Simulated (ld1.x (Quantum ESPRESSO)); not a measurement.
## PBE ultrasoft dataset for O, non-relativistic all-electron reference.

Input for ld1.x (Quantum ESPRESSO) 7.5:

```
&input
   title='O', zed=8., rel=0, dft='PBE', iswitch=3,
   config='[He] 2s1.75 2p4.25 3d-2',
   nld=3, rlderiv=2.25, eminld=-4.0, emaxld=5.0, deld=0.02
 /
 &inputp
   pseudotype=3, tm=.true., lloc=-1, rcloc=0.55,
   nlcc=.false.,
   which_augfun='PSQ', rmatch_augfun_nc=.true.,
   file_pseudopw='O.UPF', file_wfcaegen='ae.wfc', file_wfcncgen='nc.wfc', file_beta='beta', file_chi='chi', file_wfcusgen='us.wfc'
 /
6
2S  1  0   1.75   0.00  0.50  0.65  0.0
2S  1  0   0.00  -1.00  0.50  0.65  0.0
2P  2  1   4.25   0.00  1.70  2.05  0.0
2P  2  1   0.00  -0.30  1.70  2.05  0.0
3D  3  2  -2.00   0.25  1.40  1.75  0.0
3D  3  2  -2.00   0.75  1.40  1.75  0.0
 &test
   configts(1)='2s1.75 2p4.25'
 /
```

Command:

```bash
ld1.x < O.in > O.out
```

The program printed (shortened: banner, matrices, multipoles, cross overlaps and the repeated all-electron block are left out):

```
Program LD1 v.7.5
     --------------------------- All-electron run ----------------------------

     O

     atomic number is  8.00
     dft =PBE   lsd =0 sic =0 latt =0  beta=0.20 tr2=1.0E-14
     Exchange-correlation= PBE
                           (   1   4   3   4   0   0   0)
     mesh =1095 r(mesh) =  99.04343 a.u. xmin = -7.00 dx = 0.01250
     1 Ry =  13.60569312 eV

     n l     nl                  e(Ry)          e(Ha)          e(eV)
     1 0     1S 1( 2.00)       -37.8106       -18.9053      -514.4398
     2 0     2S 1( 1.75)        -1.7663        -0.8831       -24.0314
     2 1     2P 1( 4.25)        -0.6721        -0.3361        -9.1448

     final scf error:  8.9E-15 reached in  33 iterations

     Etot =    -149.617577 Ry,     -74.808788 Ha,   -2035.650833 eV

     Ekin =     149.196087 Ry,      74.598043 Ha,    2029.916169 eV
     Encl =    -355.050291 Ry,    -177.525146 Ha,   -4830.705307 eV
     Eh   =      72.736226 Ry,      36.368113 Ha,     989.626772 eV
     Exc  =     -16.499598 Ry,      -8.249799 Ha,    -224.488466 eV

     normalization and overlap integrals

     s(1S/1S) =  1.000000  <r> =   0.1997  <r2> =    0.0539  r(max) =   0.1298
     s(2S/2S) =  1.000000  <r> =   1.1402  <r2> =    1.5822  r(max) =   0.8677
     s(2P/2P) =  1.000000  <r> =   1.2636  <r2> =    2.1283  r(max) =   0.8151

     ------------------------ End of All-electron run ------------------------

     --------------------- Generating US pseudopotential ---------------------

      Generating local potential from pseudized AE potential:
      Matching radius rcloc =   0.5500

      Local pseudo, rcloc= 0.546 Estimated cut-off energy=    78.59 Ry
      Wfc-us  2S rcutus= 0.651  Estimated cut-off energy=    97.58 Ry
      Wfc-us  2S rcutus= 0.651  Estimated cut-off energy=    98.53 Ry
      Wfc-us  2P rcutus= 2.056  Estimated cut-off energy=    19.14 Ry
      Wfc-us  2P rcutus= 2.056  Estimated cut-off energy=    25.13 Ry
      Wfc-us  3D rcutus= 1.769  Estimated cut-off energy=    32.52 Ry
      Wfc-us  3D rcutus= 1.769  Estimated cut-off energy=    32.98 Ry

     Q pseudized with Bessel functions
     Expected ecutrho=     880.4730 due to l1=  0   l2=  2

     ------------------- End of pseudopotential generation -------------------

     Computing logarithmic derivative in   2.25766
     Computing logarithmic derivative in   2.25766
     Computing the partial wave expansion
     R is outside the sphere for l=    0 j= 0.00
     R is outside the sphere for l=    0 j= 0.00
     R is outside the sphere for l=    1 j= 0.00
     R is outside the sphere for l=    1 j= 0.00
     R is outside the sphere for l=    2 j= 0.00
     R is outside the sphere for l=    2 j= 0.00

     ---------------------- Testing the pseudopotential ----------------------

     O

     atomic number is  8.00   valence charge is  6.00
     dft =PBE   lsd =0 sic =0 latt =0  beta=0.20 tr2=1.0E-14
     mesh =1095 r(mesh) =  99.04343 xmin = -7.00 dx = 0.01250

     n l     nl             e AE (Ry)        e PS (Ry)    De AE-PS (Ry)
     1 0     2S   1( 1.75)       -1.76627       -1.76627        0.00000
     2 1     2P   1( 4.25)       -0.67213       -0.67213        0.00000

     eps = 5.9E-16  iter =  1

     Etot =    -149.617577 Ry,     -74.808788 Ha,   -2035.650833 eV
     Etotps =   -31.146245 Ry,     -15.573122 Ha,    -423.766247 eV

     Ekin =       8.612775 Ry,       4.306388 Ha,     117.182780 eV
     Encl =     -77.068683 Ry,     -38.534342 Ha,   -1048.572854 eV
     Ehrt =      27.097960 Ry,      13.548980 Ha,     368.686527 eV
     Ecxc =      -6.439341 Ry,      -3.219670 Ha,     -87.611696 eV
     Epseu=      16.651044 Ry,       8.325522 Ha,     226.548996 eV

     ---------------------- End of pseudopotential test ----------------------
```

The ghost test of this file was not conclusive. Its overlap operator is not positive definite in a basis up to 400 Ry (lowest eigenvalue d -6.84), so the file is unfit for use: the generalised eigenproblem breaks down once the basis is large enough, and its test numbers describe a broken file.

Generation and configuration tests took about 1.1 s on one core of a shared server CPU.
